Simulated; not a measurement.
Reactions of BH3Se (`B[SeH]`).

Program: an electronic-structure code. Geometries: PBE0-D4/def2-TZVP. ΔE: electronic, gas phase. CBS: MP2 limit from def2 TZ/QZ plus the TZ coupled-cluster correction, frozen cores. This one scheme is used for every species, atoms too. Open shells (•) are unrestricted, without spin–orbit coupling. Spin–orbit coupling would lower the free atoms: a little for B; clearly for Se. For Se outer-core shells are correlated without core-valence functions, so the limit isn't a true one: a few kJ/mol of doubt a bond, and 10 to 20 or more in all where bonds break to atoms. Scalar relativity is left out up to krypton. Each species was taken in one conformer, which may not be the lowest.

(1) Order these by ΔE at CCSD(T)/CBS, lowest first. (An estimate is asked.)
A. `B[SeH]` + `CCNC` → `BN(C)CC` + H₂Se
B. `B[SeH]` → B• + 3 H• + Se•
C. `B[SeH]` + `C[SiH]1CO1` → `C[Si]1([SeH])CO1` + BH₃
D. `B[SeH]` + `[CH3][AlH][SiH3]` → `[CH3][AlH][SiH2][SeH]` + BH₃
E. `B[SeH]` + `OB[SiH2][AlH2]` → `BOB[SiH2][AlH2]` + H₂Se
F. `B[SeH]` → `[BH2]`• + `[SeH]`•
G. `B[SeH]` + `[CH3][Al]([CH3])[NH2]` → `B[NH][Al]([CH3])[CH3]` + H₂Se

Largest T1 diagnostic: 0.017, for `BOB[SiH2][AlH2]`.

## Answers

(1) A (-62.0 kJ/mol), G (-37.0 kJ/mol), E (-18.2 kJ/mol), C (+24.7 kJ/mol), D (+35.8 kJ/mol), F (+451.9 kJ/mol), B (+1491.7 kJ/mol).

Wall times of runs on species here (2 to 15 atoms): PBE0-D4/def2-TZVP relaxation (15 runs), 2 s to 3.3 min each; PBE0-D4/def2-TZVP vibrational analysis (13 runs), 1.7 s to 17 min each. They ran on 2 to 4 threads of various AMD EPYC, Arm Neoverse and Intel Xeon processors (where recorded). Some hosts were shared, and the program was a development build.
